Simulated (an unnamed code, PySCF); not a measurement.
This PySCF input computes a BLYP/def2-TZVPD energy:

```python
from pyscf import gto, scf, dft

mol = gto.M(
    atom='''
    C     0.77635843    0.00351058   -0.30053964
    C    -0.36815086    0.72391294    0.22613118
    C    -0.37648399   -0.73060304    0.18761481
    H     1.82648590   -0.01070097    0.00894141
    H    -1.00020958    1.44688154   -0.30616980
    H    -1.01661776   -1.41710348   -0.38200967
    ''',
    basis='def2-tzvpd',
    charge=-1,
    spin=2,
    verbose=4,
)

mf = dft.UKS(mol, xc='blyp').density_fit(auxbasis='def2-universal-jkfit')
mf.grids.level = 3
mf.conv_tol = 1e-9
mf.max_cycle = 100
mf.max_memory = 1500
mf.kernel()
if not mf.converged:
    mf = mf.newton()
    mf.kernel(mf.make_rdm1())
for _ in range(2):
    mo, _, stable, _ = mf.stability(return_status=True)
    if stable:
        break
    mf.kernel(mf.make_rdm1(mo, mf.mo_occ))
mf.analyze()
```

Q: Write the same calculation for the unnamed code and say what it gives.

A: 
Unnamed-code input:
```yaml
crystal:
  periodic: [false, false, false]
  atoms:
    - {symbol: C, position_ang: [0.77635843, 0.00351058, -0.30053964]}
    - {symbol: C, position_ang: [-0.36815086, 0.72391294, 0.22613118]}
    - {symbol: C, position_ang: [-0.37648399, -0.73060304, 0.18761481]}
    - {symbol: H, position_ang: [1.82648590, -0.01070097, 0.00894141]}
    - {symbol: H, position_ang: [-1.00020958, 1.44688154, -0.30616980]}
    - {symbol: H, position_ang: [-1.01661776, -1.41710348, -0.38200967]}
basis:
  gaussian:
    orbitals: def2-TZVPD
hamiltonian:
  xc: {name: BLYP}
total_charge: -1
magnetization: {spin_polarized: true, initial_magnetization: 2}
output: {forces: true}
```
It gives -115.91757 Eh, and PySCF -115.91764 Eh, a difference of 0.07 mEh, from the treatment of integrals and grids.
